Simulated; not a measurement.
Mt, 109 electrons, occupied as [Rn] 5f14 6d6 7s2 6f1 (a chosen configuration; the ground configuration is not known). Method: scalar-relativistic Kohn-Sham, RPBE, spin-unpolarised, spherical densities, point nucleus; computed with a radial shooting solver on a logarithmic mesh with Libxc functionals.

Local quantities along the radius. ELF = 1/(1 + alpha^2) is the electron localisation function; alpha = (tau - tau_W)/tau_unif compares the Pauli kinetic energy density with that of the uniform gas. tau is taken from the large components.

r (bohr)	ELF	alpha
0.001688	0.999	0.02903
0.002439	0.998	0.04589
0.003524	0.993	0.08194
0.005091	0.972	0.1711
0.007356	0.850	0.4193
0.01063	0.489	1.022
0.01548	0.342	1.388
0.02237	0.606	0.8070
0.03232	0.753	0.5729
0.04669	0.488	1.024
0.06746	0.413	1.193
0.09747	0.696	0.6603
0.1408	0.383	1.268
0.2051	0.600	0.8166
0.2963	0.587	0.8382
0.4282	0.365	1.319
0.6186	0.632	0.7628
0.8939	0.455	1.093
1.291	0.502	0.9963
1.881	0.422	1.169
2.718	0.409	1.201
3.927	0.178	2.149
5.673	0.001	36.93
8.197	0.000	49.77
11.84	0.004	15.24
17.25	0.013	8.869
24.92	0.003	18.23
36.01	0.000	142.4

On this mesh the ELF has minima near r = 0.015, 0.056, 0.17, 0.36 bohr, which separate the shells, and maxima near 0.032 (0.75), 0.097 (0.70), 0.25 (0.71), 0.62 (0.63), 1.3 (0.50).

Timing: the calculation behind this took 0.43 s on one thread (processor not recorded).
